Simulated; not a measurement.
Reactions of `FB[SeH]`.

Computed with an electronic-structure code on PBE0-D4/def2-TZVP structures; ΔE is electronic, products minus reactants. CBS: MP2 limit from def2 TZ/QZ plus the TZ coupled-cluster correction, frozen cores. This one scheme is used for every species. DFT in def2-TZVPP. For Ge, Se outer-core shells are correlated without core-valence functions, which leaves a few kJ/mol of doubt a bond. Scalar relativity is left out up to krypton. Each species was taken in one conformer, which may not be the lowest. Close contacts that the SMILES don't draw, and that count in the energies: F···Al 2.04 Å in `[OH][AlH][S]BF`.

```json
{"reaction": "`FB[SeH]` + `CC(=O)O` → `CC(=O)OBF` + H₂Se", "ωB97X-V (kJ/mol)": "-43", "PBE-D4 (kJ/mol)": "-30"}
{"reaction": "`FB[SeH]` + `C=N` → `C=NB[SeH]` + H–F", "ωB97X-V (kJ/mol)": "47", "PBE-D4 (kJ/mol)": "26"}
{"reaction": "`FB[SeH]` + `C[O][GeH]([F])[Cl]` → `C[O][Ge]([F])([Cl])[SeH]` + `BF`", "ωB97X-V (kJ/mol)": "9", "PBE-D4 (kJ/mol)": "14"}
{"reaction": "`FB[SeH]` + `O=CC[SiH3]` → `O=CC([SiH3])[SeH]` + `BF`", "ωB97X-V (kJ/mol)": "117", "PBE-D4 (kJ/mol)": "115"}
{"reaction": "`FB[SeH]` + `FCS` → `FBSCF` + H₂Se", "ωB97X-V (kJ/mol)": "-8", "PBE-D4 (kJ/mol)": "-7"}
{"reaction": "`FB[SeH]` + `CC[SeH]` → `CC[Se]BF` + H₂Se", "ωB97X-V (kJ/mol)": "-6", "PBE-D4 (kJ/mol)": "-7"}
{"reaction": "`FB[SeH]` + `N[SiH2][AlH2]` → `N[SiH2][AlH][SeH]` + `BF`", "ωB97X-V (kJ/mol)": "-55", "PBE-D4 (kJ/mol)": "-53"}
{"reaction": "`FB[SeH]` + `[OH][AlH][SH]` → `[OH][AlH][S]BF` + H₂Se", "ωB97X-V (kJ/mol)": "-20", "PBE-D4 (kJ/mol)": "-16"}
{"reaction": "`FB[SeH]` + `C[NH][GeH3]` → `C[N]([GeH3])BF` + H₂Se", "ωB97X-V (kJ/mol)": "-75", "PBE-D4 (kJ/mol)": "-68"}
```

(1) Give the CCSD(T)/CBS values in the same order. (An estimate is asked.)

Largest T1 diagnostic: 0.015, for `CC(=O)OBF`.

Answers

(1) The calculation gave: -41, 40, 9, 114, -5, -7, -60, -20, -74 kJ/mol.

Wall-clock times of runs on species here (2 to 12 atoms): PBE-D4/def2-TZVPP single point (22 runs), 0.2 to 3.8 s each on 2 to 4 threads, plus one NVIDIA H100 GPU for one of the runs; CCSD(T)/def2-TZVPP single point (22 runs), 0.25 s to 5.5 min each on 2 to 4 threads, plus one NVIDIA H100 GPU for one of the runs. They ran on various AMD EPYC, Arm Neoverse and Intel Xeon processors (where recorded). Some hosts and some GPUs were shared with other jobs. The program was a development build.
